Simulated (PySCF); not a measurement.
## Identify the compound

The spectra below were simulated for a compound C$_{6}$H$_{11}$N$_{3}$Si.

¹H NMR (500 MHz, computed): δ 5.29 (s, 3H), 2.56 (s, 3H), 1.97 (m, 1H), 0.97 (m, 2H), 0.69 (m, 2H).

¹³C{¹H} NMR (computed): δ 146.3 (C), 145.9 (C), 13.0 (CH3), 7.7 (CH2), 7.5 (CH).

A single conformation, non-relativistic, isolated molecule, one averaged value for each set of equivalent atoms. Shieldings: GIAO PBE0/pcSseg-1; coordinates at the GFN2-xTB level; PySCF 2.14.0 with density-fitted response routines.

δ = σ(ref) − σ, references computed at the same level: ¹H and ¹³C against TMS.

**Question.** Choose the structure that fits.
A. C=CCn1nc(C)c([SiH3])n1
B. C=Cc1cnnn1[SiH](C)C
C. Cc1nnn([SiH3])c1C1CC1

**Answer.** C. 

1. Rings plus π bonds: 4 (2 rings in the answer).
2. 5 carbon signals for 6 carbons: some carbons are equivalent by symmetry or fast rotation.
3. Carbon types of the structure: 2 × C, 1 × CH, 2 × CH2, 1 × CH3, leaving 3 H on heteroatoms.
4. δC 146.3, 145.9: substituted aromatic carbon next to a ring nitrogen.
5. δC 13.0: methyl carbon on an aromatic ring; a saturated carbon with 1 carbon neighbour and no heteroatom attached.
6. δC 7.7, 7.5: three-membered-ring carbon; carbons of three-membered rings are unusually shielded.
7. δH 5.29: hydrogen on a silicon bonded to N.
8. δH 2.56: hydrogen on a methyl carbon on an aromatic ring; benzylic-type position, deshielded by the ring.

The others: C=Cc1cnnn1[SiH](C)C would give 6 signals for carbon-bound and other non-exchanging H, not 5; C=CCn1nc(C)c([SiH3])n1 would give 6 carbon signals, not 5.

Shifts are as computed. Against solution values, carbons near 30 ppm lie about +3 ppm off and those near 130 ppm about +5 ppm. Of 1211 compounds with measured shifts, 218 miss one by over three times the rms of a fit or turn the order of signals round; such compounds aren't used in these exercises. No couplings were computed; multiplicities are counted from neighbouring protons, with m where these are inequivalent, close in shift, in a saturated or five-membered ring or joined by F or P, and br s for small geminal =CH2 splittings.

Cost: 3 timed runs behind this (PBE0/pcSseg-1 NMR shielding; inputs of 21 atoms) took 49 s to 2.4 min of wall time each, on one thread of Arm Neoverse V1 (where recorded). Some hosts were shared with other jobs.
